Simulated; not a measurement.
(HMg-mu-Me)2 (C₂H₈Mg₂), relaxed as a singlet with RKS PBE0-D4/def2-SVP, starting from the GFN2-xTB geometry. Force threshold 0.02 eV/Å.

Start:

```xyz
12

Mg   -1.359   -0.044   -0.423
H    -2.610    0.615   -1.280
C     0.266    1.774    0.551
Mg    1.402    0.122   -0.207
H     2.768   -0.309   -1.032
C    -0.307   -1.853    0.041
H    -0.190    2.300   -0.305
H     0.810    2.550    1.104
H    -0.564    1.479    1.222
H     0.276   -2.152   -0.845
H    -0.904   -2.736    0.300
H     0.413   -1.746    0.874
```

| step | energy (eV) | largest force component (eV/Å) | SCF passes |
| --- | --- | --- | --- |
| 1 | -13077.9473 | 0.935 | 23 |
| 2 | -13078.3523 | 0.511 | 27 |
| 3 | -13078.4662 | 0.273 | 28 |
| 4 | -13078.5862 | 0.521 | 27 |
| 5 | -13078.6570 | 0.273 | 27 |
| 6 | -13078.7153 | 0.094 | 27 |
| 7 | -13078.7433 | 0.130 | 27 |
| 8 | -13078.7562 | 0.104 | 28 |
| 9 (rejected) | -13078.7559 | 0.158 | 27 |
| 10 | -13078.7615 | 0.121 | 28 |
| 11 | -13078.7650 | 0.036 | 28 |
| 12 | -13078.7654 | 0.028 | 28 |
| 13 | -13078.7655 | 0.005 | 22 |

Force components are those of the run's own axes.

End:

```xyz
12

Mg   -1.367    0.075   -0.090
H    -3.059    0.230   -0.223
C     0.072    1.775    0.242
Mg    1.367   -0.074    0.081
H     3.064   -0.220    0.144
C    -0.073   -1.777   -0.227
H    -0.244    2.354   -0.648
H     1.054    2.217    0.501
H    -0.578    2.131    1.067
H     0.372   -2.117   -1.183
H    -1.074   -2.252   -0.226
H     0.464   -2.341    0.562
```

By distances, no bond broke or formed. The bond that changes most is Mg1–C3, from 2.63 to 2.25 Å (atoms count from 1).

No frequencies were taken in this run, so the end may be a saddle point.

Hardware: 4 threads of Intel Xeon on a shared host. Wall time 54 s.
